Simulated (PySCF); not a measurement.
## A computed series [M(NC)2]+

Computed with PySCF 2.14.0, PBE0, def2-SVP on the ligands, density fitting, scalar-relativistic core potentials, no spin-orbit coupling, vacuum. Each member is relaxed from one template within its symmetry. Distances are means of the shortest metal–ligand contacts, charges and spins Mulliken's; removal energies are rigid, with the ligand's formal charge and no counterpoise, so too large; for an anion taken off a cation in vacuum most of it is the attraction of opposite charges, and multiply charged cations can part far more cheaply with an electron moved from ligand to metal. lcecp potentials hold a fixed number of 4f electrons in the core, out of states, spins and gaps. Ligands: NC cyanide bound by N.

```
metal      basis on the metal  point group  M–NC (Å)  charge on M (e)  removal of one NC (eV)  strongest infrared band, degenerate modes summed (cm⁻¹)  unstable modes (below −25 cm⁻¹)
   Dy  lcecp-1-SVP with ECP55          C2v     2.100             1.58                   13.94                                                     2056                                0
```

Order these by the M–NC distance, lowest first.
A. Tl, def2-SVP with ECP60
B. La, def2-SVP with ECP46
C. Tm, lcecp-1-SVP with ECP58
D. Eu, lcecp-1-SVP with ECP52
E. Nd, lcecp-1-SVP with ECP49

A (1.978), C (2.068), D (2.135), E (2.158), B (2.243).

What else do they give?


| metal | basis on the metal | point group | M–NC (Å) | charge on M (e) | removal of one NC (eV) | strongest infrared band, degenerate modes summed (cm⁻¹) | unstable modes (below −25 cm⁻¹) |
| --- | --- | --- | --- | --- | --- | --- | --- |
| La | def2-SVP with ECP46 | C2v | 2.243 | 1.59 | 13.08 | 2061 | 0 |
| Nd | lcecp-1-SVP with ECP49 | C2v | 2.158 | 1.58 | 13.51 | 2052 | 0 |
| Eu | lcecp-1-SVP with ECP52 | C2v | 2.135 | 1.59 | 13.68 | 2055 | 0 |
| Tm | lcecp-1-SVP with ECP58 | C2v | 2.068 | 1.57 | 14.19 | 2060 | 0 |
| Tl | def2-SVP with ECP60 | D∞h | 1.978 | 1.25 | 15.84 | 2104 | 0 |

From Nd to Tm the M–NC distance shrinks by 0.09 Å, the lanthanide contraction, and the energy to remove one NC rises by 0.68 eV.

One start shape was tried for each, so a minimum needn't be the lowest isomer.

Run times: 24 timed runs behind this (inputs of 5 atoms) took 0.4 to 72 s of wall time each (median 19 s), on 2 threads of various Arm Neoverse and Intel Xeon processors. The hosts were shared, so the times are rough.
